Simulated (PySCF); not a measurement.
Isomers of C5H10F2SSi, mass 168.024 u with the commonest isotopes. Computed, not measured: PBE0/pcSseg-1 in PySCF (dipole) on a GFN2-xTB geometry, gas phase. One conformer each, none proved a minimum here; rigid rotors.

**Question.** Order these by out-of-plane moment Σ m c² = (Ia + Ib − Ic)/2, largest first.
A. `[CH3:1][C:2](=[S:3])[C@@H:4]([CH3:5])[CH2:6][SiH:7]([F:8])[F:9]` with C1–C2–C4–C5 -69°, C2–C4–C6–Si7 58°, C4–C6–Si7–F8 -85°
B. `[CH3:1][C@:2]([SiH3:3])([CH2:4][F:5])[C:6](=[S:7])[CH2:8][F:9]` with C1–C2–C4–F5 -68°, C1–C2–C6–S7 -25°, C2–C6–C8–F9 41°
C. `[CH2:1]=[C:2]([CH3:3])[Si@@H:4]([SH:5])[C:6]([CH3:7])([F:8])[F:9]` with C1–C2–Si4–S5 -119°, C2–Si4–S5–H 74°, C2–Si4–C6–C7 179°
D. `[CH3:1][C:2]([F:3])([F:4])[Si@@H:5]([SH:6])[CH:7]1[CH2:8][CH2:9]1` with C1–C2–Si5–S6 68°, C2–Si5–S6–H 40°, C2–Si5–C7–C8 168°

**Answer.** B (213.44 u·Å²), A (91.93 u·Å²), D (80.14 u·Å²), C (72.81 u·Å²).

**Question.** Order these by rotational constant A, largest first.
A. `[CH3:1][C@:2]([SiH3:3])([CH2:4][F:5])[C:6](=[S:7])[CH2:8][F:9]` with C1–C2–C4–F5 -68°, C1–C2–C6–S7 -25°, C2–C6–C8–F9 41°
B. `[CH3:1][C:2]([F:3])([F:4])[Si@@H:5]([SH:6])[CH:7]1[CH2:8][CH2:9]1` with C1–C2–Si5–S6 68°, C2–Si5–S6–H 40°, C2–Si5–C7–C8 168°
C. `[CH2:1]=[C:2]([CH3:3])[Si@@H:4]([SH:5])[C:6]([CH3:7])([F:8])[F:9]` with C1–C2–Si4–S5 -119°, C2–Si4–S5–H 74°, C2–Si4–C6–C7 179°
D. `[CH3:1][C:2](=[S:3])[C@@H:4]([CH3:5])[CH2:6][SiH:7]([F:8])[F:9]` with C1–C2–C4–C5 -69°, C2–C4–C6–Si7 58°, C4–C6–Si7–F8 -85°

**Answer.** D (1630 MHz), B (1486 MHz), C (1348 MHz), A (1101 MHz).

**Question.** Order these by radius of gyration √(Σ m r²/M), largest first.
A. `[CH3:1][C:2]([F:3])([F:4])[Si@@H:5]([SH:6])[CH:7]1[CH2:8][CH2:9]1` with C1–C2–Si5–S6 68°, C2–Si5–S6–H 40°, C2–Si5–C7–C8 168°
B. `[CH3:1][C@:2]([SiH3:3])([CH2:4][F:5])[C:6](=[S:7])[CH2:8][F:9]` with C1–C2–C4–F5 -68°, C1–C2–C6–S7 -25°, C2–C6–C8–F9 41°
C. `[CH3:1][C:2](=[S:3])[C@@H:4]([CH3:5])[CH2:6][SiH:7]([F:8])[F:9]` with C1–C2–C4–C5 -69°, C2–C4–C6–Si7 58°, C4–C6–Si7–F8 -85°
D. `[CH2:1]=[C:2]([CH3:3])[Si@@H:4]([SH:5])[C:6]([CH3:7])([F:8])[F:9]` with C1–C2–Si4–S5 -119°, C2–Si4–S5–H 74°, C2–Si4–C6–C7 179°

**Answer.** C (2.334 Å), A (2.241 Å), D (2.216 Å), B (2.112 Å).

| SMILES | point group | Ia (u·Å²) | Ib (u·Å²) | Ic (u·Å²) | κ | μa (D) | μb (D) | μc (D) |
| --- | --- | --- | --- | --- | --- | --- | --- | --- |
| C=C(C)[Si@@H](S)C(C)(F)F | C1 | 374.79 | 523.09 | 752.26 | -0.13 | 0.33 | 0.03 | 0.50 |
| C[C@]([SiH3])(CF)C(=S)CF | C1 | 459.14 | 503.46 | 535.73 | -0.23 | 1.56 | 0.89 | 0.75 |
| CC(=S)[C@@H](C)C[SiH](F)F | C1 | 310.12 | 697.48 | 823.73 | -0.78 | 0.79 | 3.01 | 0.50 |
| CC(F)(F)[Si@@H](S)C1CC1 | C1 | 340.04 | 584.01 | 763.76 | -0.51 | 0.29 | 0.18 | 0.66 |

Timing: 4 timed runs behind this (PBE0/pcSseg-1 NMR shielding; inputs of 19 atoms) took 55 to 92 s of wall time each, on one thread of Arm Neoverse N1 or Arm Neoverse V1. The hosts were shared, so the times are rough.
